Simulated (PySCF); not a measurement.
Positional isomers: benzene hydroxy+trifluoromethyl. All species are isolated molecules in the gas phase. One relaxed conformer stands for each flexible species; it need not be the lowest. Strings in code marks are SMILES.

Level of theory: PBE0-D3(BJ)/def2-TZVP // PBE0-D3(BJ)/def2-SVP (PySCF). Excitations are Tamm–Dancoff values on a coarser integration grid. The basis has no diffuse functions, so Rydberg states are missing or too high.

```json
[
 {"species": "`Oc1ccc(C(F)(F)F)cc1` (H–O–C–C torsion 0°)", "LUMO (eV)": "-0.76", "S1 excitation (TDA) (eV)": "5.23", "HOMO–LUMO gap (eV)": "6.30", "S1–T1 gap (TDA) (eV)": "1.28"},
 {"species": "`Oc1cccc(C(F)(F)F)c1` (H–O–C–C torsion 180°)", "LUMO (eV)": "-0.98", "S1 excitation (TDA) (eV)": "5.12", "HOMO–LUMO gap (eV)": "6.02", "S1–T1 gap (TDA) (eV)": "1.23"},
 {"species": "`c1c(O)c(C(F)(F)F)ccc1` (H–O–C–C torsion 0°)", "LUMO (eV)": "-0.90", "S1 excitation (TDA) (eV)": "5.15", "HOMO–LUMO gap (eV)": "6.09", "S1–T1 gap (TDA) (eV)": "1.19"}
]
```
